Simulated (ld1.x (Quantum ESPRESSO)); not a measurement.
## iridium: RRKJ pseudisation with LDA (PZ), fully relativistic reference atom.

```json
{"Element": "iridium (Ir)", "Generator": "ld1.x (Quantum ESPRESSO) 7.5", "Type": "norm-conserving RRKJ (Kleinman–Bylander form)", "Functional": "LDA (PZ)", "Relativity": "fully relativistic", "Frozen core": "[Kr] 4d10 4f14", "Valence charge": "17", "Reference configuration": "5s2 5p6 5d7 6s0 6p0 (charge +2)", "Partial waves": "5p (bound): rc 1.55 bohr; 5d (bound): rc 2.05 bohr; 5f channel at 0.1 Ry: rc 1.90 bohr; 5s (bound): rc 1.15 bohr", "Local potential": "the s channel", "Core correction": "none", "rho0": "0.001"}
```

Open shells are filled in proportion to 2j + 1 (rel_dist='average').

What the tests gave:

```
Ghost test               : no extra level below or beside the all-electron valence levels (p1/2, p3/2, d3/2, d5/2, f5/2, f7/2, s tested) (spherical-Bessel basis up to 400 Ry, 20 bohr box)
Largest excitation error : +725 meV (all-electron minus pseudo) for 5s2 5p6 5d6 6s2 6p1, out of 7 test configurations
```

Generation and tests took about 2.7 s on one core of a shared server CPU.
